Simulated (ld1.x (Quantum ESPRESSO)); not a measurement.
## Pseudopotential generation for praseodymium (Pr): TM, PBE, fully relativistic.

praseodymium, norm-conserving Troullier–Martins (Kleinman–Bylander form), made with ld1.x (Quantum ESPRESSO) 7.5 (PBE, fully relativistic). Core [Kr] 4d10, reference 4f2 5s2 5p6 5d1 6s2 6p0. Waves: 5p (bound): rc 1.75 bohr; 5d (bound): rc 2.55 bohr; 4f (bound): rc 1.40 bohr; 5s (bound): rc 2.25 bohr. Local part: the s channel. Core correction: Bessel-smoothed model core inside 1.35 bohr.

Open shells are filled in proportion to 2j + 1 (rel_dist='average').

Occupied shells without a wave of their own: 6s. They enter only through the test configuration that unscreens the potential, and ld1.x also counts them in the model core charge.

(1) Does the generator finish with these settings?

## Answers

(1) No. ld1.x (Quantum ESPRESSO) 7.5 stopped with "run_pseudo: Errors in PS-KS equation": the pseudo-atom solver did not find the valence states with the expected number of nodes, which is the usual sign of a ghost state. Before that it printed "Warning: n=4, l=3 expected 0 nodes, found 1".

The calculation behind this lasted 0.95 s of wall time on one thread (processor not recorded).
